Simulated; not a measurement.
Reaction (redistribution): `[SiH3][CH](Cl)[InH2]` + `FBOCF` → `[F][InH][CH]([SiH3])Cl` + `BOCF`

Program: an electronic-structure code. Geometries: PBE0-D4/def2-TZVP. ΔE: electronic, gas phase. CBS: MP2 limit from def2 TZ/QZ plus the TZ coupled-cluster correction, frozen cores. DFT in def2-TZVPP. HSE06 is defined as in plane-wave codes. def2 core potentials past Kr. For In outer-core shells are correlated without core-valence functions, which leaves a few kJ/mol of doubt a bond. One conformer a species, not always the lowest. Close contacts that the SMILES don't draw, and that count in the energies: In···Cl 2.92 Å in `[SiH3][CH](Cl)[InH2]`.

| level | ΔE (kcal/mol) | difference from CCSD(T)/CBS |
| --- | --- | --- |
| PBE0-D4 | 19.4 | 2.3 |
| HSE06-D4 | 19.5 | 2.4 |
| BHLYP-D4 | 19.3 | 2.2 |
| BLYP | 15.5 | -1.6 |
| RPA@PBE/def2-TZVPP | 18.2 | 1.1 |
| HF/def2-SVP | 23.2 | 6.1 |
| CCSD/def2-SVP | 22.1 | 5.0 |
| HF/def2-TZVPP | 20.5 | 3.4 |
| CCSD/def2-TZVPP | 19.7 | 2.6 |
| HF/CBS(def2) | 19.9 | 2.8 |
| CCSD(T)/CBS | 17.1 | 0 |

Largest T1 diagnostic among the species: 0.015.

Leaving LDA and LC-ωPBE aside and taking each functional with its dispersion term where it has one, the values, not all of them listed here, spread over 5.4 kcal/mol, from BLYP-D4 to B97M-V. LDA lies +5.3 kcal/mol from PBE without D4. From r2SCAN to r2SCAN0 (25 % exact exchange), in def2-TZVPP and without D4, ΔE moves by +1.7 kcal/mol. At CCSD(T), def2-SVP lies +5.1 kcal/mol from the extrapolated value and def2-TZVPP +2.2 kcal/mol.

CCSD(T)/CBS has its own doubt, a few kJ/mol and more with outer-core shells, so smaller differences from it don't rank the levels.

Wall times of runs on species here (8 to 10 atoms): BLYP-D4/def2-TZVPP single point (4 runs), 1.7 to 3.4 s each; BHLYP-D4/def2-TZVPP single point (4 runs), 2.2 to 4.6 s each; B97M-V/def2-TZVPP single point (4 runs), 6.5 to 17 s each; CCSD(T)/def2-TZVPP single point (4 runs), 48 s to 3.1 min each. They ran on 2 to 4 threads of various Arm Neoverse and Intel Xeon processors. The hosts were shared, and the program was a development build.
